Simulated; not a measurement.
`C#CCOC(=O)OC` + `N=CO` → `C#COC=N` + dimethyl carbonate  (substitution at a C–C bond)

Isolated molecules relaxed with PBE0-D4/def2-TZVP; ΔE leaves out vibrations. CCSD(T)/CBS is the MP2 limit (def2-TZVPP, def2-QZVPP) plus CCSD(T) − MP2 in def2-TZVPP, frozen cores. This one scheme is used for every species. DFT in def2-TZVPP. B3LYP here is the variant with VWN-RPA as its local correlation; programs differ in this. Each species was taken in one conformer, which may not be the lowest.

```
             level  ΔE (kJ/mol)
            PBE-D4         75.7
           PBE0-D4         80.2
          B3LYP-D4         77.9
               PBE         75.1
     HF/def2-TZVPP         84.5
CCSD(T)/def2-TZVPP         84.4
     MP2/CBS(def2)         90.0
    CCSD/CBS(def2)         88.0
```

Question: What does CCSD(T)/CBS give? (Estimate.)

Answer: Computed: +86.6 kJ/mol. The listed levels differ from it by -10.9, -6.4, -8.7, -11.5, -2.1, -2.2, 3.4, 1.4 kJ/mol.

Largest T1 diagnostic among the species: 0.015.

From PBE to PBE0 (25 % exact exchange), in def2-TZVPP and without D4, ΔE moves by +4.4 kJ/mol.

CCSD(T)/CBS has its own doubt, a few kJ/mol and more with outer-core shells, so smaller differences from it don't rank the levels.

Wall-clock times of runs on species here (6 to 14 atoms): PBE-D4/def2-TZVPP single point (4 runs), 0.9 to 3.9 s each on 2 to 4 threads, plus one NVIDIA H100 GPU for one of the runs; CCSD(T)/def2-QZVPP single point, 9.2 min on 2 threads. They ran on various AMD EPYC and Arm Neoverse processors. The hosts and some GPUs were shared with other jobs. The program was a development build.
